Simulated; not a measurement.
Reactions of CH6OSi2, SMILES `[SiH3][SiH]1CO1`.

Program: an electronic-structure code. Geometries: PBE0-D4/def2-TZVP. ΔE: electronic, gas phase. CCSD(T)/CBS is the MP2 limit (def2-TZVPP, def2-QZVPP) plus CCSD(T) − MP2 in def2-TZVPP, frozen cores. This one scheme is used for every species. Functionals use def2-TZVPP. Elements past krypton have def2 core potentials. For As, Br, I, In, Te outer-core shells are correlated without core-valence functions, which leaves a few kJ/mol of doubt a bond. Scalar relativity is left out up to krypton. One conformer a species, not always the lowest.

| reaction | HF/CBS(def2) (kJ/mol) | r2SCAN-D4 (kJ/mol) | MP2/CBS(def2) (kJ/mol) | CCSD(T)/CBS(def2) (kJ/mol) |
| --- | --- | --- | --- | --- |
| `[SiH3][SiH]1CO1` + `FB[AsH2]` → `[AsH2][SiH]1CO1` + `FB[SiH3]` | 8 | 12 | 10 | 10 |
| `[SiH3][SiH]1CO1` + `C[SiH3]` → `[SiH3]C[SiH]1CO1` + SiH₄ | -17 | -6 | -19 | -12 |
| `[SiH3][SiH]1CO1` + HCl → `Cl[SiH]1CO1` + SiH₄ | -120 | -100 | -110 | -101 |
| `[SiH3][SiH]1CO1` + `[F][In]([F])[SH]` → `[F][In]([F])[SiH3]` + `S[SiH]1CO1` | -29 | -35 | -40 | -34 |
| `[SiH3][SiH]1CO1` + HI → `I[SiH]1CO1` + SiH₄ | -98 | -85 | -105 | -91 |
| `[SiH3][SiH]1CO1` + `[SiH3]CC[SiH2]Cl` → `Cl[SiH2][SiH]1CO1` + `[SiH3]CC[SiH3]` | 4 | 11 | 11 | 11 |
| `[SiH3][SiH]1CO1` + HBr → `Br[SiH]1CO1` + SiH₄ | -113 | -95 | -109 | -99 |
| `[SiH3][SiH]1CO1` + `C=C(N)S[SiH3]` → `[SiH3]S[SiH]1CO1` + `C=C(N)[SiH3]` | -112 | -94 | -106 | -100 |
| `[SiH3][SiH]1CO1` + `CC[TeH]` → `[TeH][SiH]1CO1` + `CC[SiH3]` | -98 | -92 | -99 | -90 |
| `[SiH3][SiH]1CO1` + `BOCCS` → `[SiH3]OCCS` + `B[SiH]1CO1` | 68 | 81 | 79 | 80 |

Largest T1 diagnostic: 0.018, for `B[SiH]1CO1`.

Wall times of runs on species here (2 to 14 atoms): PBE0-D4/def2-TZVPP single point (28 runs), 0.2 to 4.9 s each on 2 to 4 threads, plus one NVIDIA H100 GPU for one of the runs; PBE0-D4/def2-TZVP vibrational analysis (21 runs), 1.5 s to 4.7 min each on 2 to 4 threads. They ran on various AMD EPYC, Arm Neoverse and Intel Xeon processors (where recorded). Some hosts and some GPUs were shared with other jobs. The program was a development build.
